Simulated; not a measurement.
The numbers below are computed, except where a source is named.
Effect of the nuclear size on neutral livermorium, [Rn] 5f14 6d10 7s2 7p4. Level of theory: Dirac Kohn-Sham, LDA (Slater exchange, Perdew-Wang correlation), spin-unpolarised, spherical densities, finite nucleus; open shells fill j = l - 1/2 first; Fermi nuclear charge, rms radius 6.12 fm (a radial shooting solver on a logarithmic mesh with Libxc functionals). The rms radius is varied about that value; shifts are against it.

| rms radius (fm) | total energy shift (eV) | density at nucleus (e/bohr^3) | 1s1/2 shift (meV) | 2s1/2 shift (meV) | 6s1/2 shift (meV) | 6p1/2 shift (meV) | 7s1/2 shift (meV) | 7p1/2 shift (meV) | 7p3/2 shift (meV) |
|---|---|---|---|---|---|---|---|---|---|
| 5.2165 | -1140 | 5.921e+07 | -395000 | -88700 | -490 | -82.1 | -72.8 | -5.71 | 3.81 |
| 5.9144 | -261 | 5.208e+07 | -90700 | -20300 | -112 | -18.9 | -16.7 | -1.32 | 0.878 |
| 6.1226 | 0 | 5.027e+07 | 0.000 | 0.000 | 0.000 | 0.000 | 0.000 | 0.000 | 0.000 |
| 6.5818 | 575 | 4.669e+07 | 200000 | 44800 | 247 | 41.8 | 36.7 | 2.91 | -1.94 |
| 7.0961 | 1220 | 4.323e+07 | 424000 | 94800 | 523 | 88.9 | 77.6 | 6.19 | -4.12 |

Slopes of the eigenvalues against <r^2> in GHz/fm^2, as finite differences over the two radii next to the reference (eigenvalue slopes, not the field-shift constants of lines): 1s1/2 8430000, 2s1/2 1890000, 6s1/2 10400, 6p1/2 1760, 7s1/2 1550, 7p1/2 123, 7p3/2 -81.7.

Cost: 5 timed runs behind this took 0.18 s of wall time each, on one thread (processor not recorded).
